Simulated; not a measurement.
Values are calculated unless marked as measured or tabulated.
Species: Ti11+. Configuration: [He] 2s2 2p(1/2: 2, 3/2: 3) 3s2 (not the ground configuration). Code: a radial shooting solver on a logarithmic mesh with Libxc functionals. Model: Dirac Kohn-Sham, BLYP, spin-unpolarised, spherical densities, finite nucleus; Fermi nuclear charge, rms radius 3.5921 fm.

Unscreened Slater integrals over Kohn-Sham orbitals (eV). Large and small components are both included.

| integral | value |
|---|---|
| F0(3s1/2,3s1/2) | 29.475 |
| F0(3s1/2,2p3/2) | 38.700 |
| G1(3s1/2,2p3/2) | 3.7845 |
| F0(3s1/2,2p1/2) | 38.749 |
| G1(3s1/2,2p1/2) | 3.7908 |
| F0(3s1/2,2s1/2) | 38.014 |
| G0(3s1/2,2s1/2) | 3.0216 |
| F0(2p3/2,2p3/2) | 88.700 |
| F2(2p3/2,2p3/2) | 41.875 |
| F0(2p3/2,2p1/2) | 89.104 |
| G2(2p3/2,2p1/2) | 41.862 |
| F0(2p3/2,2s1/2) | 82.106 |
| G1(2p3/2,2s1/2) | 47.510 |
| F0(2p1/2,2p1/2) | 89.514 |
| F0(2p1/2,2s1/2) | 82.408 |
| G1(2p1/2,2s1/2) | 47.417 |
| F0(2s1/2,2s1/2) | 77.823 |

The run behind this took 0.04 s (wall time) on one thread (processor not recorded).
